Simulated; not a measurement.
The mean radii <r> (bohr) of the occupied orbitals of an atom or ion are listed with their occupations. Method: scalar-relativistic Kohn-Sham, exchange-only PBE, spin-polarised, spherical densities, finite nucleus; Fermi nuclear charge, rms radius of each element as measured or else 0.836 A^(1/3) + 0.57 fm; computed with a radial shooting solver on a logarithmic mesh with Libxc functionals.

orbital  occ.      <r>
1s up       1  0.01260
1s down     1  0.01260
2s up       1  0.05284
2s down     1  0.05284
2p up       3  0.04999
2p down     3  0.04999
3s up       1   0.1365
3s down     1   0.1365
3p up       3   0.1419
3p down     3   0.1419
3d up       5   0.1295
3d down     5   0.1295
4s up       1   0.2939
4s down     1   0.2939
4p up       3   0.3188
4p down     3   0.3188
4d up       5   0.3298
4d down     5   0.3298
4f up       7   0.3215
4f down     7   0.3214
5s up       1   0.6019
5s down     1   0.6007
5p up       3   0.6807
5p down     3   0.6789
5d up       5   0.7909
5d down     5   0.7881
6s up       1    1.319
6s down     1    1.327
6p up       3    1.634
6p down     2    1.661
5f up       7    1.183
5f down     2    1.206
6f up       1    5.830

Name the element and its charge. Open shells, if any, are filled with parallel spins first.

Answer. Z = 97, berkelium, charge +2: Bk2+ in [Hg] 5f9 6p5 6f1. The 1s radius gives Z: for a bare nucleus <r> = (2 gamma + 1)/(2Z) with gamma = sqrt(1 - (Z/c)^2), 0.01244 bohr for Z = 97, and screening makes it slightly larger (0.01260 here). The occupations add up to 95, and the charge is Z minus that.

Time and hardware: the calculation behind this took 0.48 s of wall time on one thread (processor not recorded).
